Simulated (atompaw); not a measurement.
## Ge: PAW (atompaw) pseudisation with PBE, scalar-relativistic reference atom.

atompaw 4.2.0.5 input, output lines left out:

```
Ge 32
GGA-PBE scalarrelativistic loggrid 1500 logderivrange -4 5 226
4 4 3 0 0 0
4 1 2
0 0 0
c
c
c
v
c
c
v
v
3
2.10 1.75 1.90 1.35
y
-0.15
n
y
1.4
n
y
-0.15
n
y
-0.1
y
0.7
n
bloechl sinc
4 0.5 ultrasoft
```

All-electron outer shells of the reference configuration (PBE, scalar-relativistic, ld1.x):

| shell | level (eV) | outermost node (bohr) | outermost maximum (bohr) |
| --- | --- | --- | --- |
| 3s | -168.49 | 0.26 | 0.54 |
| 3p | -115.62 | 0.23 | 0.54 |
| 3d | -29.31 | – | 0.50 |
| 4s | -11.73 | 0.77 | 1.75 |
| 4p | -3.90 | 0.82 | 2.22 |

**Question.** Does this generation succeed?

**Answer.** No. atompaw 4.2.0.5 stopped with "atompaw: The overlap operator has at least one negative eigenvalue!": the overlap operator built from these waves and projectors is not positive definite.

Time and hardware: the atompaw run behind this lasted 11 s of wall time on one thread (processor not recorded).
